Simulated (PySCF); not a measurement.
## How methods differ on the ionisation energy of Pu⁸⁷⁺

Pu⁸⁷⁺ [He] 2s2 2p3 [2p1/2^2 2p3/2^1, M_J = 3/2] → Pu⁸⁸⁺ [He] 2s2 2p2 [2p1/2^2, M_J = 0], as a difference of total energies. Computed with PySCF 2.14 in an even-tempered Gaussian basis (16 s from 88 bohr⁻², ratio 2.4; 14 p from 110 bohr⁻², ratio 2.4; 5 d from 370 bohr⁻², ratio 2.6; 4 f from 560 bohr⁻², ratio 2.6), with the two-component X2C-1e Hamiltonian. Correlated levels: nothing frozen; the 26 highest virtual spinors dropped. "Screened" scales the spin-orbit matrix elements by Boettger's factors to mimic the two-electron term; Breit and QED terms are absent.

```json
{"method": "GHF (spin-free)", "ionisation energy (eV)": "29120.2"}
{"method": "GMP2 (spin-free)", "ionisation energy (eV)": "29120.7"}
{"method": "GHF (screened spin-orbit)", "ionisation energy (eV)": "27874.1"}
{"method": "GMP2 (screened spin-orbit)", "ionisation energy (eV)": "27874.8"}
```

For this ion Breit and QED terms and the two-electron picture change, all absent here, outweigh the correlation shift from GHF to GMP2.

The spin-free rows relax to the high-spin LS determinant and lack the spin-orbit shift.

The labels give the starting determinants; with spin-orbit coupling the two ends relaxed to ⟨J²⟩ = 3.75, ⟨L²⟩ = 2.67, ⟨S²⟩ = 1.46 and ⟨J²⟩ = 0.00, ⟨L²⟩ = 1.33, ⟨S²⟩ = 1.33.

For comparison: 27840 ± 250 eV (theoretical estimate listed by NIST; NIST Atomic Spectra Database, ionization energies).
